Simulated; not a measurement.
The aim was a calculation of C6H14Sb (SMILES C[CH](C)[Sb][CH](C)C), doublet, geometry from GFN2-xTB (the spin is typed, not shown lowest) (all electrons, no relativity) with HF/STO-3G.

Here is a job for the program.
Input:
```yaml
crystal:
  atoms:
    - {symbol: Sb, position_ang: [0.66637525, -0.36675691, -0.11806336]}
    - {symbol: C, position_ang: [-0.58886340, -0.15738682, 1.71089265]}
    - {symbol: C, position_ang: [0.09925045, -0.80490697, 2.89651722]}
    - {symbol: C, position_ang: [-1.96556027, -0.74969027, 1.47935336]}
    - {symbol: H, position_ang: [-0.68135759, 0.91734440, 1.88866044]}
    - {symbol: H, position_ang: [-0.49288867, -0.67029389, 3.80223284]}
    - {symbol: H, position_ang: [0.22372232, -1.87390286, 2.73135241]}
    - {symbol: H, position_ang: [1.08204344, -0.36765828, 3.06415970]}
    - {symbol: H, position_ang: [-2.45607861, -0.28190314, 0.62762312]}
    - {symbol: H, position_ang: [-2.59736831, -0.60085677, 2.35605505]}
    - {symbol: H, position_ang: [-1.89516556, -1.82042057, 1.29299566]}
    - {symbol: C, position_ang: [-0.52085685, 1.15856620, -1.23395363]}
    - {symbol: C, position_ang: [-1.30060245, 0.50385211, -2.35845647]}
    - {symbol: C, position_ang: [0.39068187, 2.25052732, -1.76073781]}
    - {symbol: H, position_ang: [-1.21723126, 1.58910500, -0.51080292]}
    - {symbol: H, position_ang: [-1.91765228, 1.24029145, -2.87498113]}
    - {symbol: H, position_ang: [-0.62297226, 0.06143482, -3.08707079]}
    - {symbol: H, position_ang: [-1.95403993, -0.27997699, -1.97857144]}
    - {symbol: H, position_ang: [0.93930074, 2.72565980, -0.94910409]}
    - {symbol: H, position_ang: [-0.18988352, 3.01789007, -2.27423266]}
    - {symbol: H, position_ang: [1.11013757, 1.84211951, -2.46877670]}
basis:
  gaussian:
    orbitals: STO-3G
hamiltonian:
  xc: hf
magnetization: {spin_polarized: true, initial_magnetization: 1}
```

It wrote (shortened):

```
Error: YAML parse error: error: line 2 column 3: crystal: missing field `lattice` (a structure is typed as `lattice` and `atoms`, a molecule's as `atoms` in Å alone, or read from a run's directory, `checkpoint`)
 --> <input>:2:3
  |
1 | crystal:
2 |   atoms:
  |   ^ crystal: missing field `lattice` (a structure is typed as `lattice` and `atoms`, a molecule's as `atoms` in Å alone, or read from a run's directory, `checkpoint`)
3 |     - {symbol: Sb, position_ang: [0.66637525, -0.36675691, -0.11806…
4 |     - {symbol: C, position_ang: [-0.58886340, -0.15738682, 1.710892…
  |
```

Question: Why isn't this the intended calculation, and what should change?

Answer: periodic was left out. The program stops before any SCF cycle: `Error: YAML parse error: error: line 2 column 3: crystal: missing field 'lattice' (a structure is typed as 'lattice' and 'atoms', a molecule's as 'atoms' in Å alone, or read from a run's directory, 'checkpoint')`. Mend: periodic: [false, false, false].
```diff
 crystal:
+  periodic: [false, false, false]
   atoms:
```
The mended run converges to -6483.97108 Eh.
